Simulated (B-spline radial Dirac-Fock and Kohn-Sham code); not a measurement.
**Two-hole binding energies of Cf⁷⁺**

System: the Cf⁷⁺ ion in the configuration [Rn] 5f5.

The run's input, task.json:

```json
{"items": [{
  "Z": 98,
  "q": 7,
  "cfg": [[1, 0, 2], [2, 0, 2], [2, 1, 6], [3, 0, 2], [3, 1, 6], [3, 2, 10], [4, 0, 2], [4, 1, 6], [4, 2, 10], [4, 3, 14], [5, 0, 2], [5, 1, 6], [5, 2, 10], [5, 3, 5], [6, 0, 2], [6, 1, 6]],
  "A": 251,
  "rrms": 5.8435,
  "do": ["binding", "quiet", "double"]
}]}
```

Run with: `python xray_run.py task.json out`

Method: Dirac-Fock ΔSCF + Breit + QED. Computed with an atomic code on a B-spline grid. U is the two-hole binding energy less the two single-hole energies, the effective repulsion of the holes after relaxation. Each two-hole energy is an average over J within one jj subconfiguration.

| holes | E(a) (eV) | E(b) (eV) | E(ab) (eV) | U (eV) |
| --- | --- | --- | --- | --- |
| 1s⁻² | 135054.2 | 135054.2 | 272408.3 | 2299.9 |
| 1s⁻¹ 2p3/2⁻¹ | 135054.2 | 20026.9 | 155573.9 | 492.9 |
| 1s⁻¹ 3p3/2⁻¹ | 135054.2 | 5249.2 | 140471.2 | 167.8 |
| 2s⁻¹ 3p1/2⁻¹ | 26140.7 | 6477.4 | 32781.8 | 163.7 |
| 2s⁻¹ 3d5/2⁻¹ | 26140.7 | 4372.2 | 30661.6 | 148.6 |
| 2p3/2⁻¹ 3d3/2⁻¹ | 20026.9 | 4608.9 | 24795.2 | 159.4 |
| 3p1/2⁻² | 6477.4 | 6477.4 | 13079.3 | 124.6 |
| 3d3/2⁻² | 4608.9 | 4608.9 | 9337.2 | 119.3 |
| 3d3/2⁻¹ 3d5/2⁻¹ | 4608.9 | 4372.2 | 9099.0 | 117.8 |
| 4d3/2⁻² | 1118.0 | 1118.0 | 2282.7 | 46.8 |
| 4d3/2⁻¹ 4d5/2⁻¹ | 1118.0 | 1058.1 | 2223.0 | 46.9 |
| 4d5/2⁻² | 1058.1 | 1058.1 | ? | ? |
| 5p1/2⁻² | 461.3 | 461.3 | 952.3 | 29.8 |
| 5p1/2⁻¹ 5p3/2⁻¹ | 461.3 | 376.6 | 864.5 | 26.6 |

Q: Give the missing two-hole energy and U.

A: E(ab) = 2162.0 eV and U = 45.8 eV.

Run: 90 s of CPU time on 1 thread of AMD EPYC 7R43 64-Core Processor (shared host), peak memory 0.63 GiB.
